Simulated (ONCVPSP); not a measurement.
**I (Z = 53): ONCV pseudisation with LDA (Perdew-Wang 92), scalar-relativistic reference atom.**

iodine, optimised norm-conserving Vanderbilt (ONCV), made with ONCVPSP 4.0.1 (LDA (Perdew-Wang 92), scalar-relativistic). Core [Kr], reference 4d10 5s2 5p4 (charge +1). Waves: 5s: rc 1.35 bohr, ncon 4, nbas 8, qcut 4.7 1/bohr, 1 projector; 5p: rc 1.70 bohr, ncon 3, nbas 6, qcut 5 1/bohr, 2 projectors, debl 1.6 Ha; 4d: rc 1.45 bohr, ncon 4, nbas 9, qcut 9.4 1/bohr, 1 projector. Local part: polynomial inside 0.95 bohr (lpopt 2, dvloc0 0 Ha). Core correction: none.

All-electron outer shells of the reference configuration (LDA (PZ), scalar-relativistic, ld1.x):

```json
{"shell": "4s", "level (eV)": "-189.74", "outermost node (bohr)": "0.37", "outermost maximum (bohr)": "0.68"}
{"shell": "4p", "level (eV)": "-136.91", "outermost node (bohr)": "0.37", "outermost maximum (bohr)": "0.72"}
{"shell": "4d", "level (eV)": "-59.88", "outermost node (bohr)": "0.35", "outermost maximum (bohr)": "0.78"}
{"shell": "5s", "level (eV)": "-26.52", "outermost node (bohr)": "0.88", "outermost maximum (bohr)": "1.68"}
{"shell": "5p", "level (eV)": "-15.54", "outermost node (bohr)": "0.96", "outermost maximum (bohr)": "1.97"}
```

Question: Is a potential produced?

Answer: No. ONCVPSP 4.0.1 stopped with "optimize: ERROR ps0norm > uunorm, code will stop": the continuity conditions at rc already need more norm inside rc than the all-electron wave has, so norm conservation cannot be met. It happened in the s channel.

Run time: the ONCVPSP run behind this lasted 0.19 s of wall time on one thread (processor not recorded).
